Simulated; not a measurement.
Reactions of `C1C[SiH2][SiH2]C1`.

Isolated molecules relaxed with PBE0-D4/def2-TZVP; ΔE leaves out vibrations. CCSD(T)/CBS is the MP2 limit (def2-TZVPP, def2-QZVPP) plus CCSD(T) − MP2 in def2-TZVPP, frozen cores. This one scheme is used for every species, atoms too. Functionals use def2-TZVPP. B3LYP here is the variant with VWN-RPA as its local correlation; programs differ in this. No spin–orbit coupling; open shells (•) take unrestricted orbitals. Spin–orbit coupling would lower the free atoms: a little for C, Si. One conformer a species, not always the lowest.

```tsv
reaction	CCSD(T)/CBS(def2) (kJ/mol)
`C1C[SiH2][SiH2]C1` → `[SiH3]C[SiH]1CC1`	85
`C1C[SiH2][SiH2]C1` → `C[SiH]1C[SiH2]C1`	?
`C1C[SiH2][SiH2]C1` → `C=C(C)[SiH2][SiH3]`	85
`C1C[SiH2][SiH2]C1` → `[SiH3]CC1C[SiH2]1`	138
`C1C[SiH2][SiH2]C1` → 3 C• + 10 H• + 2 Si•	?
`C1C[SiH2][SiH2]C1` → `C[SiH2]/C=C/[SiH3]`	54
```

(1) Fill in the missing values. (An estimate is asked.)

Largest T1 diagnostic: 0.012, for `C=C(C)[SiH2][SiH3]`.

## Answers

(1) Computed: `C1C[SiH2][SiH2]C1` → `C[SiH]1C[SiH2]C1`: -55.9 kJ/mol; `C1C[SiH2][SiH2]C1` → 3 C• + 10 H• + 2 Si•: +5446.5 kJ/mol.

Wall times of runs on species here (15 atoms): PBE0-D4/def2-TZVPP single point (6 runs), 2.7 to 6 s each; CCSD(T)/def2-TZVPP single point (6 runs), 6.1 to 22 min each. They ran on 4 threads of various AMD EPYC, Arm Neoverse and Intel Xeon processors. The hosts were shared with other jobs. The program was a development build.
